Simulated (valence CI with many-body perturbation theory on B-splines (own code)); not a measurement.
E1 line list for Sg³⁺

Calculated by valence CI with perturbative core correlation (CI+MBPT): three valence electrons over a frozen Dirac-Fock core [Rn] 5f14, a basis of 9 s, 9 p, 10 d, 8 f, 5 g, 3 h, 1 i functions for each j, with the one-electron correlation potential Σ1, the two-electron term Σ2, the three-electron term Σ3, Breit, model QED; selected CI, second order for the rest, scaled by the run's own slope (own B-spline code, finite nucleus).

No measured levels were compared; by estimate terms of the open shell hold to 2 to 4 % of their energy, and close levels can change places; different configurations can be misplaced against each other by 1,000 to 8,000 cm⁻¹. Core correlation moves these levels by up to 16000 cm⁻¹, and in measured spectra 5 to 20 % of such shifts remained as error; rates that hang on mixing are uncertain with them.

Lines 151 to 200 of 231 in falling wavelength, among levels below 100595 cm⁻¹, chosen from the strongest by gf and those to the six lowest levels. Wavelengths and rates use the calculated energies, so an error of 2000 cm⁻¹ moves a line at 1351 Å by 2.7 % and its rate by three times that or more. Electric multipoles are in the length gauge, E1 and E2 with the static RPA response of the core. Weak lines are less certain than strong ones. Lines between different terms over intervals too small for the method are left out, as are lines whose strength nearly cancels. The highest levels of a list are the least certain.

Levels are named by their leading jj configuration (3d3/2^4 stands for four electrons in 3d with j = 3/2), which in mixed levels can hold well under half, so a name can repeat and another be missing. Letters in brackets count levels of one name in rising energy.

```csv
λ vac (Å),Upper,Lower,A (s⁻¹),S (a.u.)
1351,(6d3/2 6d5/2 7p1/2) J=7/2 [b],(6d3/2^2 6d5/2) J=5/2,2.05e+07,2.00e-01
1349,(6d3/2^2 7p3/2) J=7/2 [b],(6d3/2 6d5/2^2) J=7/2 [a],2.26e+08,2.19e+00
1343,(6d3/2 6d5/2 7p1/2) J=3/2 [a],(6d3/2^2 7s) J=3/2,4.17e+07,2.00e-01
1338,(6d3/2 7s 7p1/2) J=3/2 [b],(6d3/2^2 7s) J=5/2,8.50e+08,4.02e+00
1337,(6d3/2^2 7p3/2) J=5/2 [a],(6d3/2 7s^2) J=3/2,8.58e+07,6.07e-01
1333,(6d3/2 6d5/2 7p1/2) J=5/2 [a],(6d3/2^3) J=3/2,3.59e+06,2.52e-02
1332,(7s^2 7p1/2) J=1/2,(6d3/2 7s^2) J=3/2,6.20e+08,1.45e+00
1321,(6d5/2 7s 7p1/2) J=7/2,(6d3/2 6d5/2 7s) J=7/2 [a],1.52e+08,1.38e+00
1316,(6d3/2 7s 7p1/2) J=1/2,(6d3/2^2 7s) J=3/2,4.12e+08,9.27e-01
1316,(6d3/2 6d5/2 7p1/2) J=3/2 [b],(6d3/2^2 6d5/2) J=5/2,3.49e+08,1.57e+00
1311,(6d3/2^2 7p3/2) J=1/2,(6d3/2^2 7s) J=1/2,1.78e+08,3.96e-01
1309,(6d5/2 7s 7p1/2) J=5/2,(6d3/2^2 6d5/2) J=7/2,3.98e+07,2.65e-01
1308,(6d3/2 6d5/2 7p1/2) J=5/2 [b],(6d3/2^3) J=3/2,1.04e+07,6.93e-02
1308,(6d3/2^2 7p3/2) J=5/2 [b],(6d3/2 7s^2) J=3/2,1.05e+08,6.96e-01
1302,(6d3/2 7s 7p1/2) J=3/2 [b],(6d3/2^2 7s) J=3/2,7.57e+07,3.30e-01
1301,(6d3/2 6d5/2 7p1/2) J=5/2 [c],(6d3/2^2 7s) J=5/2,7.92e+07,5.17e-01
1301,(6d5/2 7s 7p1/2) J=7/2,(6d3/2^2 6d5/2) J=9/2,5.71e+07,4.97e-01
1300,(6d3/2 6d5/2 7p1/2) J=7/2 [b],(6d3/2^2 7s) J=5/2,5.64e+07,4.89e-01
1296,(6d3/2^2 7p3/2) J=5/2 [a],(6d3/2 6d5/2 7s) J=7/2 [a],3.48e+07,2.24e-01
1281,(6d3/2 6d5/2 7p1/2) J=1/2,(6d3/2^2 7s) J=3/2,1.18e+07,2.44e-02
1277,(6d3/2^2 7p3/2) J=7/2 [b],(6d3/2 6d5/2 7s) J=5/2 [a],4.06e+07,3.34e-01
1274,(6d5/2 7s 7p1/2) J=5/2,(6d3/2^2 6d5/2) J=3/2,1.18e+07,7.23e-02
1272,(6d5/2 7s 7p1/2) J=7/2,(6d3/2^2 6d5/2) J=7/2,1.09e+08,8.84e-01
1269,(6d3/2^2 7p3/2) J=5/2 [b],(6d3/2 6d5/2 7s) J=7/2 [a],1.53e+08,9.26e-01
1267,(6d3/2 6d5/2 7p1/2) J=3/2 [b],(6d3/2^2 7s) J=5/2,1.46e+05,5.85e-04
1267,(6d3/2 6d5/2 7p1/2) J=5/2 [c],(6d3/2^2 7s) J=3/2,7.17e+07,4.32e-01
1261,(6d3/2^2 7p3/2) J=7/2 [a],(6d3/2^2 6d5/2) J=9/2,5.60e+08,4.43e+00
1255,(6d5/2^2 7p1/2) J=9/2,(6d3/2 6d5/2 7s) J=7/2 [a],2.59e+08,2.53e+00
1254,(6d3/2 6d5/2 7p1/2) J=3/2 [a],(6d3/2^3) J=3/2,4.63e+06,1.80e-02
1250,(6d3/2^2 7p3/2) J=5/2 [a],(6d3/2^2 6d5/2) J=7/2,3.93e+08,2.27e+00
1242,(6d3/2^2 7p3/2) J=7/2 [b],(6d3/2 6d5/2 7s) J=7/2 [a],2.89e+08,2.19e+00
1238,(6d5/2 7s 7p1/2) J=5/2,(6d3/2^2 6d5/2) J=5/2,1.29e+08,7.26e-01
1238,(6d5/2^2 7p1/2) J=9/2,(6d3/2^2 6d5/2) J=9/2,6.15e+07,5.75e-01
1235,(6d3/2 6d5/2 7p1/2) J=3/2 [b],(6d3/2^2 7s) J=3/2,3.20e+07,1.19e-01
1234,(6d3/2^2 7p3/2) J=3/2,(6d3/2^2 6d5/2) J=1/2,1.19e+08,4.41e-01
1234,(6d3/2^2 7p3/2) J=7/2 [a],(6d3/2^2 6d5/2) J=7/2,1.67e+08,1.24e+00
1230,(6d3/2 7s 7p1/2) J=1/2,(6d3/2^3) J=3/2,3.07e+08,5.64e-01
1225,(6d3/2^2 7p3/2) J=7/2 [b],(6d3/2^2 6d5/2) J=9/2,4.75e+08,3.45e+00
1225,(6d3/2^2 7p3/2) J=5/2 [b],(6d3/2^2 6d5/2) J=7/2,5.14e+08,2.79e+00
1224,(6d3/2^2 7p3/2) J=3/2,(6d3/2^2 6d5/2) J=3/2,2.28e+08,8.24e-01
1223,(7s^2 7p1/2) J=1/2,(6d3/2^2 6d5/2) J=1/2,1.00e+07,1.81e-02
1218,(6d3/2^2 7p3/2) J=5/2 [a],(6d3/2^2 6d5/2) J=3/2,1.96e+07,1.05e-01
1218,(6d3/2 7s 7p1/2) J=3/2 [b],(6d3/2^3) J=3/2,1.18e+07,4.22e-02
1214,(7s^2 7p1/2) J=1/2,(6d3/2^2 6d5/2) J=3/2,3.69e+07,6.51e-02
1205,(6d5/2 7s 7p1/2) J=7/2,(6d3/2^2 6d5/2) J=5/2,3.40e+07,2.35e-01
1203,(6d3/2^2 7p3/2) J=1/2,(6d3/2^2 6d5/2) J=1/2,3.34e+08,5.75e-01
1200,(6d3/2 6d5/2 7p1/2) J=1/2,(6d3/2^3) J=3/2,3.16e+07,5.39e-02
1198,(6d5/2^2 7p1/2) J=3/2,(6d3/2^2 6d5/2) J=1/2,3.15e+07,1.07e-01
1195,(6d5/2 7s 7p1/2) J=5/2,(6d3/2^2 7s) J=5/2,3.07e+07,1.55e-01
1194,(6d3/2^2 7p3/2) J=1/2,(6d3/2^2 6d5/2) J=3/2,5.45e+08,9.17e-01
```

The calculation behind this took 3 min of wall time on one thread of Intel Xeon at 2.3 GHz. The host was shared with other jobs.
